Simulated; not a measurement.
This geometry of C$_{3}$H$_{2}$Se (6 atoms, charge 0, multiplicity 1) is a first-order saddle point.

The calculation used an electronic-structure code, UKS B3LYP-D4/def2-SVP.

```xyz
6
Properties=species:S:1:pos:R:3
C 0.351 1.450 -0.986
C 0.191 0.470 -0.258
C 0.113 -0.589 0.603
Se -1.222 -1.890 0.677
H 0.500 2.307 -1.616
H 0.068 -1.748 1.579
```

**Question.** Which two structures does it join? (They come from a converged band through this point; their orientation in space is the band's.)

**Answer.** Bonds broken: C3–H6. Bonds formed: Se4–H6.

Image 0:

```xyz
6
Properties=species:S:1:pos:R:3
C 0.381 1.299 -0.830
C 0.130 0.309 -0.166
C -0.141 -0.831 0.613
Se -1.555 -1.890 0.410
H 0.589 2.170 -1.424
H 0.596 -1.057 1.398
```

Image 10:

```xyz
6
Properties=species:S:1:pos:R:3
C 0.317 1.531 -1.084
C 0.286 0.591 -0.288
C 0.391 -0.399 0.660
Se -0.943 -1.635 0.675
H 0.365 2.358 -1.767
H -0.416 -2.446 1.803
```

**Question.** How far does it lie above each of them?

**Answer.** 307.1 kJ/mol above the first and 134.0 kJ/mol above the second. This is the barrier of this one path; another mechanism may lie lower.

Time of the run: 4.4 min on 2 threads of Intel(R) Xeon(R) 6975P-C (Granite Rapids), with other jobs on the host, peak memory 0.3 GiB.
